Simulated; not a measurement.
Reactions of CH₆O₄Si, SMILES `OC(O)(O)O[SiH3]`.

Gas-phase electronic energies from the program, PBE0-D4/def2-TZVP geometries. CCSD(T)/CBS is the MP2 limit (def2-TZVPP, def2-QZVPP) plus CCSD(T) − MP2 in def2-TZVPP, frozen cores. DFT in def2-TZVPP. For As, Br, Ga, Ge, Se outer-core shells are correlated without core-valence functions, which leaves a few kJ/mol of doubt a bond. Scalar relativity is left out up to krypton. Each species was taken in one conformer, which may not be the lowest.

```csv
reaction,HF/CBS(def2) (kJ/mol),B2PLYP (kJ/mol),CCSD(T)/CBS(def2) (kJ/mol)
`OC(O)(O)O[SiH3]` + `[OH][Ga]([OH])[Br]` → `[OH][Ga]([Br])[O][SiH3]` + `OC(O)(O)O`,-27,-19,-18
`OC(O)(O)O[SiH3]` + `OC(F)CF` → `OC(F)([SiH3])CF` + `OC(O)(O)O`,135,113,110
`OC(O)(O)O[SiH3]` + `NB[SeH]` → `[SiH3]NB[SeH]` + `OC(O)(O)O`,43,39,37
`OC(O)(O)O[SiH3]` + `O[AsH2]` → `[SiH3]O[AsH2]` + `OC(O)(O)O`,-18,-13,-12
`OC(O)(O)O[SiH3]` + `[NH2][GeH2][OH]` → `[OH][GeH2][NH][SiH3]` + `OC(O)(O)O`,23,18,17
`OC(O)(O)O[SiH3]` + `OC([SiH3])S` → `OC([SiH3])([SiH3])S` + `OC(O)(O)O`,106,81,74
```

Largest T1 diagnostic: 0.013, for `OC([SiH3])([SiH3])S`.

Wall times of runs on species here: CCSD(T)/def2-TZVPP single point (14 runs), 3.8 s to 14 min each. They ran on 2 to 4 threads of various AMD EPYC and Arm Neoverse processors, plus one NVIDIA H100 GPU for one of the runs. Shared hosts and GPUs; development build.
